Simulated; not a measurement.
All-electron atom: Sr3+ in [Ar] 3d10 4s1 4p5 4f1 (not the ground configuration). Method: Dirac Kohn-Sham, HCTH/407, spin-unpolarised, spherical densities, point nucleus; open shells fill j = l - 1/2 first; computed with a radial shooting solver on a logarithmic mesh with Libxc functionals.

Unscreened Slater integrals over Kohn-Sham orbitals (hartree). Large and small components are both included. Empty in this configuration: 4f7/2.

integral            value
F0(4f5/2,4f5/2)   0.23622
F2(4f5/2,4f5/2)   0.12056
F4(4f5/2,4f5/2)  0.077677
F0(4f5/2,4p3/2)   0.30437
F2(4f5/2,4p3/2)  0.088950
G2(4f5/2,4p3/2)  0.052542
G4(4f5/2,4p3/2)  0.034558
F0(4f5/2,4p1/2)   0.30478
G2(4f5/2,4p1/2)  0.050707
F0(4f5/2,4s1/2)   0.30684
G3(4f5/2,4s1/2)  0.032271
F0(4f5/2,4f7/2)   0.23620
F2(4f5/2,4f7/2)   0.12055
F4(4f5/2,4f7/2)  0.077674
G2(4f5/2,4f7/2)   0.12054
G4(4f5/2,4f7/2)  0.077668
G6(4f5/2,4f7/2)  0.056525
F0(4p3/2,4p3/2)   0.62177
F2(4p3/2,4p3/2)   0.33038
F0(4p3/2,4p1/2)   0.62711
G2(4p3/2,4p1/2)   0.33277
F0(4p3/2,4s1/2)   0.65447
G1(4p3/2,4s1/2)   0.44385
F0(4p3/2,4f7/2)   0.30429
F2(4p3/2,4f7/2)  0.088895
G2(4p3/2,4f7/2)  0.052498
G4(4p3/2,4f7/2)  0.034530
F0(4p1/2,4p1/2)   0.63264
F0(4p1/2,4s1/2)   0.66094
G1(4p1/2,4s1/2)   0.45151
F0(4p1/2,4f7/2)   0.30470
G4(4p1/2,4f7/2)  0.033297
F0(4s1/2,4s1/2)   0.69414
F0(4s1/2,4f7/2)   0.30676
G3(4s1/2,4f7/2)  0.032238
F0(4f7/2,4f7/2)   0.23617
F2(4f7/2,4f7/2)   0.12055
F4(4f7/2,4f7/2)  0.077671
F6(4f7/2,4f7/2)  0.056527

Time and hardware: the calculation behind this took 0.11 s on one thread of Arm Neoverse V2. The host was shared, so the time is rough.
